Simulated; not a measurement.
`C=CCOC(C)=O` + `NCCN` → `CNCCN` + `C=CCOC=O`  (substitution at a C–C bond)

Computed with an electronic-structure code on PBE0-D4/def2-TZVP structures; ΔE is electronic, products minus reactants. CCSD(T)/CBS is the MP2 limit (def2-TZVPP, def2-QZVPP) plus CCSD(T) − MP2 in def2-TZVPP, frozen cores. DFT in def2-TZVPP. B3LYP here is the variant with VWN-RPA as its local correlation; programs differ in this. Each species was taken in one conformer, which may not be the lowest.

```tsv
level	ΔE (kcal/mol)	difference from CCSD(T)/CBS
PBE-D4	12.1	-1.0
r2SCAN-D4	13.2	0.1
PBE0-D4	12.8	-0.3
B3LYP-D4	12.4	-0.7
ωB97X-V	12.6	-0.5
ωB97M-V	13.0	-0.1
B2PLYP	12.3	-0.8
PBE	11.9	-1.2
r2SCAN	13.1	0.0
PBE0	12.6	-0.5
B3LYP	12.0	-1.1
HF/def2-TZVPP	12.5	-0.6
MP2/def2-TZVPP	12.7	-0.4
SCS-MP2/def2-TZVPP	12.0	-1.1
CCSD/def2-TZVPP	12.5	-0.6
CCSD(T)/def2-TZVPP	12.5	-0.6
HF/def2-QZVPP	12.6	-0.5
MP2/def2-QZVPP	13.0	-0.1
SCS-MP2/def2-QZVPP	12.4	-0.7
HF/CBS(def2)	12.6	-0.5
MP2/CBS(def2)	13.3	0.2
CCSD/CBS(def2)	13.1	0.0
CCSD(T)/CBS	13.1	0
```

Largest T1 diagnostic among the species: 0.014.

CCSD(T)/CBS has its own doubt, a few kJ/mol and more with outer-core shells, so smaller differences from it don't rank the levels.

Wall times of runs on species here: PBE0-D4/def2-TZVP vibrational analysis (3 runs), 1.8 to 2.6 min each. They ran on 4 threads of Arm Neoverse V1 (where recorded). Some shared hosts; development build.
